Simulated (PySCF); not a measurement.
H$_{2}$BClF$_{2}$S (SMILES FB(F)Cl.S), singlet, at the geometry of the source list. Base run: DF-PBE0/def2-SV(P) run with PySCF.

Input for PySCF:
```python
from pyscf import gto, scf, dft

mol = gto.Mole()
mol.atom = '''
    B     0.842900    0.562700   -0.165600
    F     1.728300   -0.239600   -0.735300
    F     0.853400    0.550200    1.165200
    Cl    0.270200    1.975200   -1.003000
    S    -1.100600   -0.958200   -0.354100
    H    -0.729000   -1.709900    0.682700
    H    -1.865200   -0.180400    0.410100
'''
mol.basis = 'def2-sv(p)'
mol.charge = 0
mol.spin = 0
mol.verbose = 4
mol.max_memory = 1800
mol.build()

mf = dft.RKS(mol)
mf.xc = 'pbe0'
mf = mf.density_fit(auxbasis='def2-universal-jkfit')
mf.kernel()
```

The job was repeated with other settings on one machine. Differences are taken from the largest basis of the def2 family in the series, which isn't the basis-set limit (def2-QZVPP: -8.590 eV). The cheapest run took around 6 core-seconds (rough).

```json
[
 {"setting": "def2-SV(P)", "basis functions": "82", "cost, times the cheapest (rough)": "1", "difference in HOMO energy (eV)": "0.104"},
 {"setting": "def2-SVP", "basis functions": "88", "cost, times the cheapest (rough)": "1", "difference in HOMO energy (eV)": "0.117"},
 {"setting": "def2-TZVP", "basis functions": "179", "cost, times the cheapest (rough)": "3", "difference in HOMO energy (eV)": "0.024"},
 {"setting": "def2-TZVPP", "basis functions": "205", "cost, times the cheapest (rough)": "3", "difference in HOMO energy (eV)": "0.023"},
 {"setting": "def2-QZVPP", "basis functions": "371", "cost, times the cheapest (rough)": "5", "difference in HOMO energy (eV)": "reference"}
]
```

Times come from a shared machine, hold the start-up and are rough.
